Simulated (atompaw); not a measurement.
# Scattering properties, PAW (atompaw) potential for iodine (I)

atompaw 4.2.0.5 input, output lines left out:

```
I 53
GGA-PBESOL scalarrelativistic loggrid 1500 logderivrange -6 5 276
5 5 4 0 0 0
5 1 5
0 0 0
c
c
c
c
v
c
c
c
v
c
v
3
1.60 1.60 1.35 1.05
y
2.65
n
y
3.2
n
y
-3.35
n
y
-0.15
y
2.05
n
custom rrkj gramschmidtortho sinc
bessel
1.50
1.50
1.60
1.60
1.60
1.20
1.35
1.35
```

The phase is arctan(r·u′/u) with u = r·R(r), unwrapped; energies in Ry, scanned from -6 to 5 Ry. A pole is an energy at which the radial function vanishes at the test radius. The pseudo phase is shifted by a multiple of π to meet the all-electron one at the reference energy, and phase errors are pseudo minus all-electron; the curves can meet again beyond the range given. Levels narrower than the energy grid can be missing from the lists of poles. Where the grid stepped over a known ghost or core level, its pole and its step of π were put in at the level’s energy.

```csv
channel,radius (bohr),reference energy (Ry),"poles, all-electron","poles, pseudo",unbroken range about the reference energy with phases within 0.05 rad,phase error 1 Ry above the reference energy (rad)
s,1.61,-1.28,none,none,the whole range,-0.000
p,1.61,-0.52,none,-0.74,above -0.7,+0.004
d,1.61,-3.69,-2.97,-2.97,below 3.0,+0.000
f,1.61,-0.15,3.85,3.85,the whole range,-0.000
```

Note: ghost states, extra bound levels that the all-electron valence spectrum of the same l lacks: s at -87.5 eV, p at -10.0 eV. A true bound ghost makes a file unfit for plane-wave use.

Phases in the d channel:

```csv
E (Ry),all-electron,pseudo
-6.00,1.208,1.208
-5.76,1.182,1.182
-5.52,1.148,1.148
-5.28,1.101,1.101
-5.04,1.033,1.033
-4.80,0.924,0.925
-4.56,0.726,0.726
-4.32,0.310,0.309
-4.08,-0.434,-0.434
-3.84,-1.023,-1.023
-3.60,-1.303,-1.303
-3.36,-1.447,-1.447
-3.12,-1.533,-1.533
-2.88,-1.590,-1.590
-2.64,-1.631,-1.631
-2.40,-1.664,-1.664
-2.16,-1.690,-1.690
-1.92,-1.712,-1.712
-1.68,-1.732,-1.732
-1.44,-1.750,-1.750
-1.20,-1.767,-1.767
-0.96,-1.783,-1.783
-0.72,-1.799,-1.798
-0.48,-1.815,-1.813
-0.24,-1.830,-1.829
0.00,-1.847,-1.844
0.24,-1.863,-1.861
0.48,-1.881,-1.877
0.72,-1.900,-1.895
0.96,-1.920,-1.914
1.20,-1.942,-1.935
1.44,-1.966,-1.956
1.68,-1.992,-1.981
1.92,-2.022,-2.007
2.16,-2.056,-2.037
2.40,-2.095,-2.070
2.64,-2.140,-2.108
2.88,-2.192,-2.151
3.12,-2.254,-2.200
3.36,-2.329,-2.257
3.60,-2.418,-2.324
3.84,-2.526,-2.403
4.08,-2.657,-2.495
4.32,-2.813,-2.604
4.56,-2.991,-2.732
4.80,-3.185,-2.876
```

The atompaw run behind this took 2.1 s (wall time) on one thread (processor not recorded).
